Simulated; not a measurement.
Values are calculated unless marked as measured or tabulated.
Hs8+, configuration [Rn] 5f14 (the NIST ground configuration).

Level of theory: scalar-relativistic Kohn-Sham, LDA (Slater exchange, Perdew-Wang correlation), spin-polarised, spherical densities, finite nucleus; Fermi nuclear charge, rms radius 5.97 fm (estimated from 0.836 A^(1/3) + 0.57 fm) (a radial shooting solver on a logarithmic mesh with Libxc functionals).

Energy parts (hartree):
| part | energy |
|---|---|
| total | -42491.1686 |
| kinetic | 54551.0547 |
| electron-nucleus | -111361.1239 |
| Hartree | 14931.7700 |
| exchange-correlation | -612.8694 |

Orbitals (lengths in bohr, moments of r in powers of bohr; r(90%) holds 90 % of the orbital's charge):
1s: occ. 2; eigenvalue (hartree) -6398.342; <r^2> 0.0001600; r(90%) 0.0199
2s: occ. 2; eigenvalue (hartree) -1282.561; <r^2> 0.002337; r(90%) 0.0696
2p: occ. 6; eigenvalue (hartree) -989.6815; <r^2> 0.002341; r(90%) 0.0717
3s: occ. 2; eigenvalue (hartree) -342.8737; <r^2> 0.01513; r(90%) 0.169
3p: occ. 6; eigenvalue (hartree) -264.2754; <r^2> 0.01765; r(90%) 0.185
3d: occ. 10; eigenvalue (hartree) -212.6467; <r^2> 0.01498; r(90%) 0.175
4s: occ. 2; eigenvalue (hartree) -98.46700; <r^2> 0.06780; r(90%) 0.350
4p: occ. 6; eigenvalue (hartree) -72.98434; <r^2> 0.08407; r(90%) 0.392
4d: occ. 10; eigenvalue (hartree) -53.32971; <r^2> 0.09062; r(90%) 0.413
4f: occ. 14; eigenvalue (hartree) -34.50491; <r^2> 0.08288; r(90%) 0.408
5s: occ. 2; eigenvalue (hartree) -27.35207; <r^2> 0.2652; r(90%) 0.685
5p: occ. 6; eigenvalue (hartree) -18.93707; <r^2> 0.3516; r(90%) 0.793
5d: occ. 10; eigenvalue (hartree) -11.90841; <r^2> 0.4584; r(90%) 0.918
5f: occ. 14; eigenvalue (hartree) -5.44921; <r^2> 0.7228; r(90%) 1.20
6s: occ. 2; eigenvalue (hartree) -7.68826; <r^2> 1.133; r(90%) 1.42
6p: occ. 6; eigenvalue (hartree) -5.46370; <r^2> 1.673; r(90%) 1.73

The highest occupied level is 5f at -148.28 eV. For comparison, the ionisation energy in NIST's Atomic Spectra Database is 160 eV (theoretical). In exact Kohn-Sham theory the highest level is minus the ionisation energy, but local and semilocal functionals leave it too shallow, through self-interaction and a potential that decays too fast; potentials with the right tail come closer. The electron density at the nucleus is 2.807e+07 e/bohr^3 (large components only).

Beside tabulated values, note that scalar-relativistic runs lack spin-orbit coupling.

The run behind this took 0.35 s on one thread (processor not recorded).
